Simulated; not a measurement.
Ligand exchange: C3H8BCl + InH2(OH) → C3H9BO + InH2Cl

Gas-phase species: C3H8BCl `CC(C)BCl`, singlet; InH2(OH), singlet; C3H9BO `CC(C)BO`, singlet; InH2Cl `[Cl][InH2]`, singlet. The partners trade Cl for OH: B–Cl and In–OH bonds give way to B–OH and In–Cl.

Shapes, held fixed at every level: PBE0-D4/def2-TZVP. Flexible molecules stand in one conformer, not always the lowest. Programs: an electronic-structure code. The zero-point and thermal change to 298 K, harmonic and unscaled (PBE0-D4/def2-TZVP), is +5.5 kJ/mol.

| level | kind | ΔH(298 K) (kJ/mol) | less CCSD(T)/def2-TZVPP |
| --- | --- | --- | --- |
| r2SCAN-D4/def2-TZVPP | meta-GGA | -124.9 | -1.0 |
| PBE0-D4/def2-TZVPP | global hybrid | -128.2 | -4.3 |
| r2SCAN0-D4/def2-TZVPP | global hybrid | -132.0 | -8.1 |
| wB97X-V/def2-TZVPP | range-separated hybrid | -126.1 | -2.2 |
| B2PLYP/def2-TZVPP | double hybrid | -126.4 | -2.5 |
| MP2/def2-SVP | perturbation theory | -136.3 | -12.4 |
| CCSD(T)/def2-SVP | coupled cluster or CI | -138.9 | -15.0 |
| CCSD(T)/def2-TZVPP | coupled cluster or CI | -123.9 | 0.0 |

The highest level, CCSD(T)/def2-TZVPP, gives ΔH(298 K) = -123.9 kJ/mol; the levels span -138.9 to -123.9. The column of differences is taken from that level and isn't an error. No measured value is set beside it here. For atoms past krypton def2 sets carry core potentials with scalar relativity. Outer-core shells of In are correlated, in sets that cover them unevenly.

Cost: 32 timed runs behind this (inputs of 4 to 14 atoms) needed 0.4 s to 4.3 min of wall time each (median 5.5 s), on 2 to 4 threads of AMD EPYC 7R13 or Arm Neoverse V1. Of these: PBE0-D4/def2-TZVPP single point (4 runs), 0.8 to 3.2 s each; PBE0-D4/def2-TZVP vibrational analysis (4 runs), 5.5 s to 3.2 min each. This isn't a like-for-like benchmark. The hosts were shared, so the times are rough. The program was a development build.
